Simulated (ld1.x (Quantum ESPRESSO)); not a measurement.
## Which change was made? (Np, PAW)

```
Element                 : Np
Generator               : ld1.x (Quantum ESPRESSO) 7.5
Type                    : PAW
Functional              : PBEsol
Relativity              : non-relativistic
Frozen core             : [Xe] 4f14 5d10
Valence charge          : 15
Reference configuration : 5f4 6s2 6p6 6d1 7s1 7p0 (charge +1)
Partial waves           : 6s (bound): rcut 2.65, rcutus 3.00 bohr; 7s (bound): rcut 2.65, rcutus 3.00 bohr; 6p (bound): rcut 2.40, rcutus 2.65 bohr; 7p (bound, empty): rcut 2.40, rcutus 2.65 bohr; 6d (bound): rcut 2.45, rcutus 2.90 bohr; 6d channel at 2.95 Ry: rcut 2.45, rcutus 2.90 bohr; 5f (bound): rcut 1.05, rcutus 1.25 bohr; 5f channel at -0.5 Ry: rcut 1.05, rcutus 1.25 bohr
Local potential         : all-electron potential smoothed inside 2.75 bohr (lloc = -2)
Core correction         : none
Augmentation charge     : PSQ, inside the norm-conserving radii
```

Cutoffs, loose and tight: the cutoffs (Ry, on a coarse ladder) from which the occupation-weighted sum of valence levels, in a spherical-Bessel basis at the reference potential, stays within 10 and 1 mRy of its value at 400 Ry. They do not see the model core or the augmentation charge, which bear on the density cutoff. Test errors are all-electron minus pseudo excitation energies from the reference, over the configurations 5f4 6s2 6p6 6d1 7s2 7p0; 5f4 6s2 6p6 6d1 7s0 7p0; 5f4 6s2 6p6 6d0 7s0 7p0; 5f5 6s2 6p6 6d1 7s0 7p0; 5f4 6s2 6p6 6d1 7s0 7p1; 5f4 6s2 6p6 6d2 7s1 7p0; 5f3 6s2 6p6 6d0 7s0 7p0; variants that change the core or the reference have their own tests. The largest error is taken over the tests solved by every variant that gives reliable tests at all: 5f4 6s2 6p6 6d0 7s0 7p0; 5f4 6s2 6p6 6d1 7s0 7p0; 5f4 6s2 6p6 6d1 7s0 7p1.

The base gives: outcome: generated, overlap not positive; bound ghosts: not determined (overlap not positive); largest test error (meV): -3.5.

(1) After one change the result is: outcome: failed: new_paw_hamiltonian: negative rho. Which change was it?
A. local potential all-electron potential smoothed inside 1.42 bohr (lloc = -2)
B. type TM; waves now 6p (bound): rc 2.65 bohr; 6d (bound): rc 2.90 bohr; 5f (bound): rc 1.25 bohr; 6s (bound): rc 3.00 bohr; local potential the s channel
C. waves 6s (bound): rcut 2.65, rcutus 2.82 bohr; 7s (bound): rcut 2.65, rcutus 2.82 bohr
D. all radii scaled by about 1.20 (s 3.60, p 3.18, d 3.48, f 1.50 bohr, rcut 3.18/2.88/2.94/1.26); local potential all-electron potential smoothed inside 3.30 bohr (lloc = -2)

## Answers

(1) D. The others give: waves 6s (bound): rcut 2.65, rcutus 2.82 bohr; 7s (bound): rcut 2.65, rcutus 2.82 bohr → outcome: generated; cutoff, loose: 90 Ry; cutoff, tight: 160 Ry; bound ghosts: none; largest test error (meV): +0.7 | local potential all-electron potential smoothed inside 1.42 bohr (lloc = -2) → outcome: generated; cutoff, loose: 90 Ry; cutoff, tight: 160 Ry; bound ghosts: s; largest test error (meV): test run stopped at test 1 of 7 (negative rho) | type TM; waves now 6p (bound): rc 2.65 bohr; 6d (bound): rc 2.90 bohr; 5f (bound): rc 1.25 bohr; 6s (bound): rc 3.00 bohr; local potential the s channel → outcome: generated, misses its reference levels by 7.58 eV; bound ghosts: not determined; largest test error (meV): +13385.

Cost: 5 timed runs behind this (1 unconverged or failed) lasted 0.21 to 16 s of wall time each (median 11 s), on one thread (processor not recorded).
